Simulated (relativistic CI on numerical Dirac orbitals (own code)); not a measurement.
# Level scheme of Cf LIV

Method of calculation: Dirac-Coulomb-Breit CI, KLI orbitals optimised for each configuration, model QED, unscaled Slater integrals (own radial code, finite nucleus).

CI space (outside the closed core [Ar] 3d10): 4s²4p⁶4d⁹, 4s²4p⁶4d⁸4f, 4s²4p⁵4d¹⁰, 4s²4p⁵4d⁹4f, 4s4p⁶4d¹⁰, 4s4p⁶4d⁹4f, 4s²4p⁶4d⁸5s, 4s²4p⁶4d⁷4f5s, 4s²4p⁶4d⁸5p, 4s²4p⁶4d⁸5d, 4s²4p⁵4d⁹5s. Double excitations out of closed p, d and f shells are left out; levels of such configurations are missing from the list, as are those of other unlisted configurations, and high levels can miss mixing partners.

The lowest level is 4s²4p⁶4d⁹ ²D5/2, with 100 % of that term; Hund's rules for 4s²4p⁶4d⁹ give ²D with J = 5/2, in agreement.

| No. | Configuration | Term | J | E (10³ cm⁻¹) | % | Landé g |
| --- | --- | --- | --- | --- | --- | --- |
| 1 | 4s²4p⁶4d⁹ | ²D | 5/2 | 0.0 | 100 | 1.192 |
| 2 | 4s²4p⁶4d⁹ | ²D | 3/2 | 616.5 | 100 | 0.790 |
| 3 | 4d⁸(1D)4f | ²F° | 5/2 | 2480.5 | 28 | 1.134 |
| 4 | 4d⁸(3F)4f | ⁴P° | 3/2 | 2496.7 | 34 | 1.467 |
| 5 | 4d⁸(3F)4f | ⁴F° | 7/2 | 2505.4 | 40 | 1.149 |
| 6 | 4d⁸(3F)4f | ²I° | 13/2 | 2530.7 | 45 | 1.064 |
| 7 | 4d⁸(3F)4f | ⁴G° | 9/2 | 2543.1 | 34 | 1.101 |
| 8 | 4d⁸(1D)4f | ²F° | 5/2 | 2546.1 | 38 | 1.096 |
| 9 | 4d⁸(3F)4f | ⁴H° | 11/2 | 2559.9 | 37 | 1.093 |
| 10 | 4d⁸(1D)4f | ²G° | 7/2 | 2585.6 | 34 | 1.069 |
| 11 | 4d⁸(1D)4f | ²D° | 3/2 | 2593.3 | 48 | 0.910 |
| 12 | 4d⁸(1D)4f | ²H° | 9/2 | 2616.7 | 37 | 1.026 |
| 13 | 4d⁸(1D)4f | ²P° | 1/2 | 2624.5 | 50 | 0.414 |
| 14 | 4d⁸(3F)4f | ⁴I° | 15/2 | 2687.2 | 83 | 1.169 |
| 15 | 4d⁸(3F)4f | ²P° | 1/2 | 2691.5 | 47 | 1.289 |
| 16 | 4d⁸(3F)4f | ²G° | 9/2 | 2697.5 | 53 | 1.154 |
| 17 | 4d⁸(1S)4f | ²F° | 5/2 | 2704.6 | 51 | 0.903 |
| 18 | 4s²4p⁵4d¹⁰ | ²P° | 3/2 | 2713.4 | 37 | 1.223 |
| 19 | 4d⁸(3F)4f | ⁴H° | 13/2 | 2714.9 | 69 | 1.173 |
| 20 | 4d⁸(3F)4f | ²F° | 7/2 | 2738.6 | 49 | 1.143 |
| 21 | 4d⁸(1D)4f | ²H° | 11/2 | 2743.5 | 46 | 1.155 |
| 22 | 4d⁸(1D)4f | ²G° | 9/2 | 2790.4 | 46 | 1.152 |
| 23 | 4d⁸(1D)4f | ²D° | 5/2 | 2817.3 | 46 | 1.110 |
| 24 | 4d⁸(3F)4f | ⁴G° | 11/2 | 2817.9 | 50 | 1.158 |
| 25 | 4d⁸(3P)4f | ²D° | 3/2 | 2840.1 | 36 | 1.159 |
| 26 | 4d⁸(3F)4f | ⁴G° | 7/2 | 2887.7 | 24 | 1.084 |
| 27 | 4d⁸(1G)4f | ²F° | 5/2 | 2892.4 | 26 | 1.127 |
| 28 | 4d⁸(1S)4f | ²F° | 7/2 | 2902.4 | 51 | 1.146 |
| 29 | 4s²4p⁵4d¹⁰ | ²P° | 3/2 | 2907.3 | 39 | 1.351 |
| 30 | 4d⁸(3P)4f | ⁴F° | 3/2 | 3072.0 | 76 | 0.542 |
| 31 | 4d⁸(3F)4f | ⁴D° | 1/2 | 3105.9 | 44 | 1.230 |
| 32 | 4d⁸(3P)4f | ⁴F° | 5/2 | 3111.3 | 36 | 0.865 |
| 33 | 4d⁸(3F)4f | ⁴I° | 11/2 | 3130.5 | 61 | 0.966 |
| 34 | 4d⁸(3F)4f | ⁴D° | 3/2 | 3135.9 | 34 | 1.037 |
| 35 | 4d⁸(3F)4f | ⁴H° | 9/2 | 3138.8 | 47 | 1.001 |
| 36 | 4d⁸(3F)4f | ⁴H° | 7/2 | 3145.0 | 35 | 0.905 |
| 37 | 4d⁸(1G)4f | ²K° | 13/2 | 3158.6 | 78 | 0.960 |
| 38 | 4d⁸(3P)4f | ²G° | 9/2 | 3178.9 | 31 | 0.983 |
| 39 | 4d⁸(1G)4f | ²D° | 5/2 | 3186.4 | 35 | 1.043 |
| 40 | 4d⁸(3P)4f | ⁴D° | 1/2 | 3203.2 | 59 | 0.657 |
| 41 | 4d⁸(1G)4f | ²F° | 7/2 | 3208.9 | 45 | 1.061 |
| 42 | 4d⁸(3P)4f | ⁴D° | 3/2 | 3244.0 | 52 | 0.993 |
| 43 | 4d⁸(3P)4f | ⁴G° | 5/2 | 3256.0 | 32 | 1.013 |
| 44 | 4d⁸(1G)4f | ²I° | 11/2 | 3262.5 | 69 | 0.971 |
| 45 | 4d⁸(3P)4f | ⁴G° | 7/2 | 3265.9 | 46 | 0.999 |

Energies count from the lowest computed level; ° marks odd parity. Percentages are summed over parent terms; the parents shown are those of the largest component, closed shells are left out there.

The mean weight of the leading LS term, summed over parents, in these 45 levels is 48 %, and that of the leading jj configuration (from the same eigenvectors) 94 %, so jj coupling describes them better and the LS labels are nominal.

At this charge energies of transitions that change n are usually good to better than 1 %, and those within a shell (Δn = 0) to a few per cent.

LS names give the leading component of a level, which can be under half, so a name can repeat, a term be missing and a line seem to break the LS rules.

Timing: the run behind this took 0.55 s of wall time on one thread of Intel Xeon 6975P-C (Granite Rapids). The host was shared with other jobs.
